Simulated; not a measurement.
Series: metal phthalocyanines. Isolated molecules, 0 K electronic values unless said otherwise. Each species was relaxed from one start; no search for lower structures was made at this level. Multiplicities of some members were assumed. In the def2 sets, heavy atoms carry core potentials.

The highest occupied spin orbital from two functionals at the same geometries (PBE-D3(BJ)/def2-SVP), both: PBE-D3(BJ)/def2-SVP and PBE0-D3(BJ)/def2-SVP.

```json
[
 {"species": "Co, multiplicity 2 (Co phthalocyanine, multiplicity 2)", "PBE0-D3(BJ)/def2-SVP (eV)": "-5.35"},
 {"species": "Cu, multiplicity 2 (Cu phthalocyanine)", "PBE0-D3(BJ)/def2-SVP (eV)": "-5.37"},
 {"species": "vanadyl, multiplicity 2", "PBE0-D3(BJ)/def2-SVP (eV)": "-5.48"},
 {"species": "F16, Cu", "PBE0-D3(BJ)/def2-SVP (eV)": "-6.15"}
]
```

Q: What does PBE-D3(BJ)/def2-SVP give for each?

A: 
- Co, multiplicity 2 (Co phthalocyanine, multiplicity 2): -4.88
- Cu, multiplicity 2 (Cu phthalocyanine): -4.92
- vanadyl, multiplicity 2: -4.45
- F16, Cu: -5.41
Over these rows, drawn at random from the members with no instability flagged (it was tested for open shells, ions and some series alone), PBE minus PBE0-D3(BJ): mean +0.67 eV, from +0.45 eV to +1.03 eV.
